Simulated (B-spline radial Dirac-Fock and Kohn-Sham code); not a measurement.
Photoemission from Bk²⁺ at 9360 eV, detector at θ = 30°, φ = 0°

System: Bk²⁺, 1s2 2s2 2p6 3s2 3p6 3d10 4s2 4p6 4d10 4f14 5s2 5p6 5d10 5f9 6s2 6p6. These are calculated numbers from a B-spline atomic structure program; the model is Dirac-Hartree-Slater photoionisation with a Latter tail; cross sections with all multipoles, angular parameters from the dipole term and its interference with E2. Thresholds are orbital energies of the model. For linearly polarised light dσ/dΩ = σ/(4π) [1 + β P₂(cos θ) + (δ + γ cos²θ) sin θ cos φ], with θ from the polarisation vector and φ the angle between the beam and the projection of the electron momentum on the plane normal to the polarisation. The dipole factor is 1 + βP₂ and the non-dipole term is the rest of the bracket. Open shells are filled statistically over j.

```
subshell  threshold (eV)  σ (kb)     β      γ       δ  dipole factor  non-dipole term  dσ/dΩ (kb/sr)
      3s          6532.4    5.95  1.71   0.93  -0.006          2.071           +0.345           1.14
   3p1/2          6158.5    9.11  1.50   0.14   0.002          1.936           +0.054           1.44
   3p3/2          4976.9    19.1  1.58  -0.09   0.023          1.989           -0.022           3.00
   3d3/2          4375.3    17.6  1.29   0.46   0.130          1.809           +0.239           2.87
   3d5/2          4142.1    22.3  1.25   0.65   0.122          1.782           +0.306           3.71
      4s          1737.8    2.00  1.77   0.13  -0.009          2.104           +0.044          0.341
   4p1/2          1563.2    2.66  1.68   0.05  -0.013          2.049           +0.012          0.436
   4p3/2          1245.1    5.05  1.74   0.08   0.025          2.090           +0.044          0.858
   4d3/2           964.6    3.75  1.42   0.87   0.107          1.889           +0.380          0.677
   4d5/2           906.9    4.76  1.28   0.98   0.111          1.800           +0.422          0.841
   4f5/2           536.0   0.872  0.90   1.49   0.330          1.564           +0.726          0.159
   4f7/2           520.1    1.04  0.86   1.51   0.341          1.536           +0.736          0.188
      5s           409.7   0.564  1.77   0.03  -0.009          2.109           +0.006         0.0949
   5p1/2           338.1   0.694  1.70   0.09  -0.013          2.062           +0.027          0.115
   5p3/2           257.4    1.27  1.77   0.14   0.025          2.106           +0.067          0.219
   5d3/2           151.3   0.776  1.44   0.94   0.101          1.899           +0.404          0.142
   5d5/2           139.2   0.972  1.28   1.03   0.109          1.798           +0.441          0.173
   5f5/2           24.41  0.0657  0.89   1.50   0.323          1.558           +0.725         0.0119
   5f7/2           22.76  0.0761  0.85   1.51   0.335          1.529           +0.734         0.0137
      6s           73.59   0.115  1.78   0.01  -0.009          2.111           -0.002         0.0193
   6p1/2           52.19   0.119  1.70   0.10  -0.013          2.065           +0.031         0.0199
   6p3/2           39.21   0.190  1.77   0.16   0.025          2.109           +0.072         0.0330
```
